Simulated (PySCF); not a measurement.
Match the calculated data to a structure.

All candidates are C9H9NS.

- Dipole: 6.26 D [PBE0/pcSseg-1]
- NMR, other nuclei: isotropic shieldings of nuclei other than C and H, by class: -48 (1 N), 483 (1 S) ppm [GIAO PBE0/pcSseg-1]
- 13C NMR: chemical shifts (computed TMS as zero) by class: 150.3 (1 C), 145.6 (1 C), 134.1 (1 C), 132.7 (1 C), 129.1 (1 C), 124.3 (1 C), 117.7 (1 C), 24.0 (1 C), 18.4 (1 C) ppm [GIAO PBE0/pcSseg-1]
- Rotational structure: rotational constants A, B, C: 1.386, 0.659, 0.449 GHz [GFN2-xTB]
- 1H NMR: chemical shifts (computed TMS as zero) by class: 7.54 (1 H), 7.42 (1 H), 6.91 (1 H), 2.52 (3 H), 2.43 (3 H) ppm [GIAO PBE0/pcSseg-1]

Electronic properties: PySCF, gas phase, density fitting. Levels stand in brackets. The structure is a single GFN2-xTB conformer in the gas phase; no vibrational or solvent corrections. NMR classes are plain means over equivalent atoms (diastereotopic ones count apart unless rotation or inversion swaps them), as if these changed places fast.

Question: Which candidate is it?
A. `CCc1ccc2scnc2c1`
B. `CSc1cc(C)cc(C#N)c1`
C. `Cc1ccc2sc(C)nc2c1`
D. `CCc1csc2cnccc12`
E. `CCc1cc2ccsc2cn1`

Answer: B. It is `CSc1cc(C)cc(C#N)c1`. Numbering: `[CH3:1][S:2][c:3]1[cH:4][c:5]([CH3:6])[cH:7][c:8]([C:9]#[N:10])[cH:11]1`. Its formula, C9H9NS, gives 6 degrees of unsaturation: 1 ring and 5 π bonds in the structure found (Kekulé form). 9 carbons fall into 9 classes; from least to most shielded: substituted aromatic carbon [C3] (150.3 ppm), substituted aromatic carbon [C5] (145.6 ppm), aromatic CH carbon [C7] (134.1 ppm), aromatic CH carbon [C11] (132.7 ppm), aromatic CH carbon [C4] (129.1 ppm), nitrile carbon [C9] (124.3 ppm), substituted aromatic carbon [C8] (117.7 ppm), benzylic-type carbon [C6] (24.0 ppm), S-methyl carbon [C1] (18.4 ppm). Hydrogen classes from least to most shielded: 1 H on an aromatic CH carbon, C11 (7.54 ppm), 1 H on an aromatic CH carbon, C7 (7.42 ppm), 1 H on an aromatic CH carbon, C4 (6.91 ppm), 3 H on a benzylic-type carbon, C6 (2.52 ppm, a mean of values up to 0.7 ppm apart in this geometry), 3 H on an S-methyl carbon, C1 (2.43 ppm). The other shieldings belong to: -48 ppm, nitrile nitrogen [N10]; 483 ppm, sulfide sulfur [S2]. By its constants the optimised geometry is an asymmetric top.

The others, at the same levels:
- `Cc1ccc2sc(C)nc2c1` fails: its computed 13C shifts are 171.1 (1 C), 156.3 (1 C), 143.7 (1 C), 140.8 (1 C), 130.5 (1 C), 129.4 (1 C), 126.2 (1 C), 24.2 (1 C), 23.0 (1 C) ppm, 1H shifts are 8.12 (1 H), 8.04 (1 H), 7.48 (1 H), 2.92 (3 H), 2.63 (3 H) ppm and rotational constant A is 2.554 GHz (against 1.386 GHz).
- `CCc1cc2ccsc2cn1` fails: its computed 13C shifts are 164.9 (1 C), 150.4 (1 C), 149.0 (1 C), 141.1 (1 C), 140.2 (1 C), 127.5 (1 C), 120.6 (1 C), 37.5 (1 C), 20.6 (1 C) ppm, 1H shifts are 9.29 (1 H), 7.84 (1 H), 7.52 (1 H), 7.50 (1 H), 3.05 (2 H), 1.35 (3 H) ppm and rotational constant A is 2.661 GHz (against 1.386 GHz).
- `CCc1csc2cnccc12` fails: its computed 13C shifts are 150.3 (1 C), 148.7 (1 C), 147.7 (1 C), 145.5 (1 C), 144.0 (1 C), 134.5 (1 C), 120.1 (1 C), 26.7 (1 C), 18.9 (1 C) ppm, 1H shifts are 9.38 (1 H), 8.96 (1 H), 7.83 (1 H), 7.21 (1 H), 3.08 (2 H), 1.35 (3 H) ppm and smallest rotational constant is 0.592 GHz (against 0.449 GHz).
- `CCc1ccc2scnc2c1` fails: its computed 13C shifts are 156.8 (1 C), 156.6 (1 C), 149.6 (1 C), 140.9 (1 C), 130.7 (1 C), 129.8 (1 C), 127.2 (1 C), 35.2 (1 C), 22.9 (1 C) ppm, 1H shifts are 8.47 (1 H), 8.39 (1 H), 8.22 (1 H), 7.58 (1 H), 2.84 (2 H), 1.30 (3 H) ppm and rotational constant A is 2.609 GHz (against 1.386 GHz).

Each candidate is one conformer, not necessarily the lowest. Dipoles, sizes and rotational constants follow the conformer. The torsions of the flexible species, by atom-mapped SMILES:
- `[CH3:1][S:2][c:3]1[cH:4][c:5]([CH3:6])[cH:7][c:8]([C:9]#[N:10])[cH:11]1`: C1–S2–C3–C4 0°
- `[CH3:1][CH2:2][c:3]1[cH:4][c:5]2[cH:6][cH:7][s:8][c:9]2[cH:10][n:11]1`: C1–C2–C3–C4 -87°
- `[CH3:1][CH2:2][c:3]1[cH:4][s:5][c:6]2[cH:7][n:8][cH:9][cH:10][c:11]12`: C1–C2–C3–C4 -100°
- `[CH3:1][CH2:2][c:3]1[cH:4][cH:5][c:6]2[s:7][cH:8][n:9][c:10]2[cH:11]1`: C1–C2–C3–C4 88°

Time and hardware: 5 timed runs behind this (PBE0/pcSseg-1 NMR shielding; inputs of 20 atoms) needed 51 to 85 s of wall time each (median 52 s), on one thread (processor not recorded).
